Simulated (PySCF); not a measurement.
**Spin-Hamiltonian simulation**

Molecule: SMILES [NH3]->[Cu][c]1ccccc1, C₆H₈CuN.

Cartesian coordinates in Å; atom numbers follow the order of the lines, from 1:
```xyz
16

Cu    0.000   -0.040    1.889
N    -0.005   -0.072    3.862
H    -0.746   -0.668    4.233
H    -0.145    0.858    4.258
H     0.876   -0.426    4.238
C     0.000   -0.004    0.000
C    -1.192   -0.077   -0.749
C    -1.200   -0.051   -2.145
C    -0.002    0.051   -2.850
C     1.197    0.126   -2.143
C     1.190    0.098   -0.747
H    -2.155   -0.157   -0.234
H    -2.149   -0.109   -2.687
H    -0.003    0.072   -3.944
H     2.145    0.206   -2.683
H     2.154    0.159   -0.230
```

Non-relativistic Hamiltonian, one conformer, no solvent, averaged over atoms made equivalent by symmetry, fast rotation or ring inversion. Structure optimised with PBE0-D3(BJ)/def2-SVP; PBE/pcJ-1 (pcSseg-1 on Cu) coupling constants (spin–dipole term only in couplings to heteroatoms); shielding tensors at B3LYP/pcSseg-1 (pcSseg-2 on Cu) (GIAO); PySCF 2.14.

Scale: 1H (σ = 31.38 ppm) against TMS (reference shieldings calculated alike).

The 5-spin Hamiltonian (Zeeman plus full scalar coupling among like nuclei) was diagonalised exactly; lines are Lorentzian, 0.7 Hz wide, and the maxima above 3 % are listed with the tallest set to 100.

Peak list at 600 MHz for the spins H12/H13/H14/H15/H16:
```
    Hz    ppm  height
4466.1  7.443       7
4465.7  7.443       6
4464.7  7.441       8
4462.8  7.438      42
4460.8  7.435      32
4459.8  7.433      33
4457.9  7.430      37
4456.4  7.427      33
4455.3  7.426      32
4453.4  7.422      45
4451.4  7.419       9
4450.6  7.418       7
4450.1  7.417       7
4170.3  6.950      12
4168.8  6.948      19
4167.1  6.945      91
4165.3  6.942      61
4163.9  6.940     100
4162.7  6.938      62
4160.9  6.935      90
4159.1  6.932      18
4157.6  6.929      11
```

Problem. Extract the chemical shifts and coupling constants behind this pattern (give the signs of the calculation).

Solution. 
Shifts (ppm): H12/H16 7.43, H13/H15 6.94, H14 6.94.
Couplings (Hz): H12–H13, H15–H16: 7.5; H12–H14, H14–H16: 1.4; H12–H15, H13–H16: 0.5; H12–H16: 0.7; H13–H14, H14–H15: 7.5; H13–H15: 1.4.
These are the parameters used. A line list fixes at most the relative signs, and those only where coupling is strong; other parameter sets or atom labellings may fit too, and couplings well below the line width leave little trace. Those between chemically equivalent but magnetically inequivalent protons (AA′, BB′) do shape the pattern.

OH/NH shifts are gas-phase values; hydrogen bonding in solution moves them, usually downfield.

Wall times with 16 atoms in the input: B3LYP/pcSseg-1 Cu:pcSseg-2 NMR shielding, 30 s; PBE/pcJ-1 Cu:pcSseg-1 indirect spin-spin coupling, 57 s. They ran on one thread of Intel Xeon 6975P-C. This isn't a like-for-like benchmark. The hosts were shared with other jobs, which can slow a run.
